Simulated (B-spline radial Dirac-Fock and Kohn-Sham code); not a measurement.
Conversion-electron coefficients: Bh, 31.4 keV

Z = 107 (bohrium), transition energy 31.4 keV. Level of theory: a Dirac-Hartree-Slater potential of the neutral atom with a Latter tail (no hole, which puts coefficients of high multipoles low close above an edge), finite nucleus with surface currents; a radial B-spline solver. The K shell is not open to conversion at this energy. Subshells that would emit electrons below 1 keV are left out.

Input of the calculation (task.json; shells as n, l, electrons):

```json
{"items": [{
  "Z": 107,
  "q": 0,
  "cfg": [[1, 0, 2], [2, 0, 2], [2, 1, 6], [3, 0, 2], [3, 1, 6], [3, 2, 10], [4, 0, 2], [4, 1, 6], [4, 2, 10], [4, 3, 14], [5, 0, 2], [5, 1, 6], [5, 2, 10], [5, 3, 14], [6, 0, 2], [6, 1, 6], [6, 2, 5], [7, 0, 2]],
  "A": 270,
  "rrms": 5.9733,
  "do": "conversion",
  "gamma": [31.4],
  "edges": {"L3": 24494.35, "M1": 8979.95, "M2": 8538.05, "M3": 6507.88, "M4": 5802.91, "M5": 5435.11, "N1": 2505.92, "N2": 2291.13, "N3": 1720.78, "N4": 1381.06, "N5": 1284.08, "N6": 835.7, "N7": 807.5, "O1": 620.22, "O2": 526.19, "O3": 368.4, "O4": 229.86, "O5": 206.8, "P1": 103.26, "P2": 71.61}
}]}
```

Run with: `python xray2_run.py task.json out`

```
subshell  electron energy (keV)       E1      E2      E3        E4      M2
      L3                   6.91     1.19    3780  191000  2.55e+06   14300
      M1                  22.42    0.106    60.9    2180     42900    8380
      M2                  22.86    0.172    1430  126000  4.21e+06     520
      M3                  24.89    0.233    1140   77300  2.25e+06    4540
      M4                  25.60   0.0861    20.7   12800  6.41e+06     100
      M5                  25.96   0.0983    8.07   25600  6.96e+06    2.41
      N1                  28.89   0.0327    20.0     919     25300    2570
      N2                  29.11   0.0474     422   42000  1.74e+06     171
      N3                  29.68   0.0636     340   24500    813000    1360
      N4                  30.02   0.0242    6.89    4430  2.37e+06    35.0
      N5                  30.12   0.0277    2.46    9000  2.57e+06   0.819
      N6                  30.56  0.00198  0.0891    23.1      7510  0.0301
      N7                  30.59  0.00231  0.0948    8.39     27800  0.0108
   total                            2.15    7500  543000  3.23e+07   33500
```

Question: For a pure E2 transition, what fraction of decays emits a photon?

Answer: 1/(1 + α) = 0.000133 with the total α = 7500; the total includes the outer subshells that are not listed.
